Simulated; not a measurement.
Input (CCSD(T)/def2-TZVPPD):
A basis named .json is the Basis Set Exchange file of that set.

Input:
```yaml
crystal:
  periodic: [false, false, false]
  atoms:
    - {symbol: La, position_ang: [0.11213516, -0.10382619, 0.13943603]}
    - {symbol: O, position_ang: [1.06146195, 0.53346700, -1.54983025]}
    - {symbol: O, position_ang: [-1.86042500, 0.20629463, 0.55634853]}
basis:
  gaussian:
    orbitals: def2-TZVPPD.json
total_charge: 1
magnetization: {spin_polarized: true, initial_magnetization: 2}
correlation: {method: ccsd_t, electrons: outside_noble_gas}
```

Output:

```
Functional definition: HF
integrals: 0.46 GiB planned
857 factors; integrals over basis functions are off by at most 8.6e-4 eV
mean field: 0.36 GiB planned
mean field evaluation 1: about -4903.3144 eV, gradient 5.4e1 eV
mean field evaluation 2: about -4903.3225 eV, gradient 5.4e1 eV
mean field evaluation 4: about -4916.4643 eV, gradient 5.4e0 eV
mean field evaluation 8: about -4917.1969 eV, gradient 3.7e-1 eV
mean field evaluation 16: about -4917.2497 eV, gradient 2.3e-2 eV
mean field evaluation 32: about -4917.2032 eV, gradient 2.8e-1 eV
mean field evaluation 64: about -4917.3289 eV, gradient 4.5e-6 eV
mean field evaluation 96: about -4917.3289 eV, gradient 1.8e-6 eV
mean field evaluation 128: about -4917.2499 eV, gradient 6.2e-6 eV
mean field evaluation 160: about -4917.0869 eV, gradient 7.4e0 eV
mean field evaluation 192: about -4917.2968 eV, gradient 2.2e-1 eV
mean field evaluation 224: about -4917.2408 eV, gradient 3.6e-1 eV
mean field evaluation 256: about -4911.8774 eV, gradient 4.2e0 eV
mean field evaluation 288: about -4916.8404 eV, gradient 6.1e-6 eV
mean field evaluation 320: about -4917.2499 eV, gradient 1.0e-2 eV
mean field evaluation 352: about -4912.3729 eV, gradient 2.3e-3 eV
mean field evaluation 384: about -4912.6744 eV, gradient 1.5e0 eV
mean field evaluation 416: about -4914.6056 eV, gradient 3.2e-2 eV
mean field evaluation 448: about -4913.4673 eV, gradient 7.6e-1 eV
mean field evaluation 480: about -4913.0074 eV, gradient 5.4e-1 eV
mean field evaluation 512: about -4912.3720 eV, gradient 6.6e-2 eV
mean field evaluation 544: about -4912.7278 eV, gradient 3.7e0 eV
mean field evaluation 576: about -4912.1479 eV, gradient 1.8e-3 eV
mean field evaluation 608: about -4911.8012 eV, gradient 3.0e-2 eV
mean field evaluation 640: about -4907.8036 eV, gradient 1.3e-2 eV
mean field evaluation 672: about -4910.5651 eV, gradient 4.1e0 eV
mean field evaluation 704: about -4910.4107 eV, gradient 3.1e-1 eV
mean field evaluation 736: about -4909.5758 eV, gradient 1.1e1 eV
mean field evaluation 768: about -4912.2168 eV, gradient 8.3e0 eV
mean field evaluation 800: about -4910.1945 eV, gradient 7.3e0 eV
mean field evaluation 832: about -4910.8705 eV, gradient 4.5e0 eV
mean field evaluation 864: about -4910.4186 eV, gradient 3.1e-1 eV
mean field evaluation 896: about -4913.5363 eV, gradient 1.2e-3 eV
mean field -4917.32889395 eV, -180.7085037675 hartree, gradient 4.5e-6 eV, S^2 2.021111; 22 other end points of the search recorded, 0 dependent functions left out
determinant -4917.32889395 eV, -180.7085037675 hartree, with singles and doubles -4929.24258692 eV, -181.1463239088 hartree
determinant -4917.24986071 eV, -180.7055993494 hartree, with singles and doubles -4929.31235361 eV, -181.1488877871 hartree
determinant -4917.23145514 eV, -180.7049229571 hartree, with singles and doubles -4929.20047666 eV, -181.1447763851 hartree
determinant -4916.92817528 eV, -180.6937776279 hartree, with singles and doubles -4928.85442361 eV, -181.1320591703 hartree
determinant -4916.84044337 eV, -180.6905535397 hartree, with singles and doubles -4928.68423309 eV, -181.1258047840 hartree
determinant -4914.60565876 eV, -180.6084267199 hartree, with singles and doubles -4928.36172333 eV, -181.1139527687 hartree
determinant -4914.10409859 eV, -180.5899947239 hartree, with singles and doubles -4927.85893555 eV, -181.0954756587 hartree
determinant -4917.32889395 eV, -180.7085037675 hartree, with singles and doubles -4929.24511939 eV, -181.1464169753 hartree
determinant -4917.24986071 eV, -180.7055993494 hartree, with singles and doubles -4929.31446537 eV, -181.1489653931 hartree
determinant -4917.23145514 eV, -180.7049229571 hartree, with singles and doubles -4929.14788846 eV, -181.1428438045 hartree
determinant -4916.92817528 eV, -180.6937776279 hartree, with singles and doubles -4928.82965349 eV, -181.1311488849 hartree
6 core orbitals not correlated, not the lowest: weight in the atoms' cores, before any rotation towards them, 0.530 or more for the frozen orbitals, at most 0.465 for the correlated occupied ones
reference -4917.24986071 eV, -180.7055993494 hartree; 8, 6 occupied and 125, 127 virtual orbitals, 857 factors
second order -11.60189455 eV of doubles, -0.00000000 eV of singles
coupled cluster: 1.16 GiB planned
cycle   1  -12.06460002 eV  change    4.6e-6 eV  update   4.4e-6
perturbative correction -0.47385958 eV, -0.0174140182 hartree
Total energy: -4929.78832030 eV, -181.1663792405 hartree
```

This state (charge 1, triplet) is run at the relaxed geometry of the species with charge 0 and multiplicity 2.
